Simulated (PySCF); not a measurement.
## Stretching MgAt

Set-up: PySCF, scalar-relativistic core potentials, basis sets Mg aug-cc-pVDZ, At aug-cc-pVDZ-PP with ECP60. Energies in eV from Mg + At in their ground configurations at the same level. State: ²Σ⁺ (doublet), unpaired electrons σ ↑.

All columns are PBE0. A positive dipole means Mg(−)At(+).

```tsv
R (Å)	E (eV)	μ (D)	Mulliken charge on Mg (basis-dependent)	HOMO (eV)	LUMO (eV)	Mayer bond order	⟨S²⟩
2.318	-1.379	-1.55	0.05	-5.23	-2.50	1.39	0.75
2.425	-1.769	-1.97	0.14	-5.36	-2.63	1.25	0.75
2.533	-1.980	-2.43	0.23	-5.48	-2.78	1.12	0.75
2.614	-2.053	-2.78	0.28	-5.58	-2.90	1.04	0.75
2.695	-2.073	-3.13	0.33	-5.67	-3.01	0.97	0.75
2.776	-2.053	-3.49	0.37	-5.75	-3.13	0.92	0.75
2.884	-1.979	-3.96	0.41	-5.86	-3.29	0.85	0.75
3.018	-1.838	-4.54	0.45	-5.99	-3.48	0.80	0.75
3.180	-1.632	-5.16	0.46	-6.12	-3.69	0.75	0.76
3.396	-1.338	-5.82	0.46	-6.22	-3.94	0.71	0.76
```

A fit through these points gives, at Re = 2.690 Å, μ = -3.11 D and dμ/dR = -4.43 D/Å; the reduced mass is 21.53 u.

Task: How strong is the fundamental in the double-harmonic approximation, I = 42.26·(dμ/dR)²/μred km/mol?

Result: I = 42.26·(-4.43)²/21.53 = 38.5 km/mol at PBE0.

These are scalar-relativistic numbers at best; spin–orbit coupling would shift them, the dissociation energy most. The state was picked by a PBE0 search and need not be the measured ground state.
